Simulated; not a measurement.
Valence configurations of Rf I (all share [Rn]). Method: scalar-relativistic Kohn-Sham, r2SCAN, spin-unpolarised, spherical densities, finite nucleus; meta-GGA in the generalised Kohn-Sham scheme; Fermi nuclear charge, rms radius 5.95 fm (estimated from 0.836 A^(1/3) + 0.57 fm); computed with a radial shooting solver on a logarithmic mesh with Libxc functionals. Energies are relative to 5f14 6d2 7s2; eigenvalues in eV.

valence,E (eV),e(5f),e(6d),e(7p),e(7s)
5f14 6d2 7s2,0.000,-17.958,-2.052,-,-5.974
5f14 6d1.5 7s2 7p0.5,0.628,-19.424,-3.014,-1.537,-6.734
5f14 6d3 7s1,3.875,-17.265,-1.772,-,-5.600
5f14 6d2 7s1 7p1,4.991,-19.851,-3.447,-1.914,-6.951
5f13.5 6d2.5 7s2,8.511,-20.523,-2.523,-,-6.195
5f13.5 6d2 7s2 7p0.5,9.391,-22.064,-3.560,-1.555,-6.998
5f14 6d2 7p2,10.081,-21.559,-4.649,-2.599,-
5f13 6d3 7s2,18.069,-23.081,-2.986,-,-6.387
5f13 6d2 7s2 7p1,20.610,-26.316,-5.174,-2.070,-8.026
5f12.5 6d2 7s2 7p1.5,33.731,-30.675,-6.861,-2.568,-9.044

NIST lists [Rn] 5f14 6d2 7s2 as the ground configuration; this level of theory agrees among the configurations tried. The energies are those of spherical spin-averaged densities, not of single terms.

Cost: 10 timed runs behind this needed 0.22 to 0.27 s of wall time each (median 0.24 s), on one thread of Arm Neoverse N1. The hosts were shared with other jobs, which can slow a run.
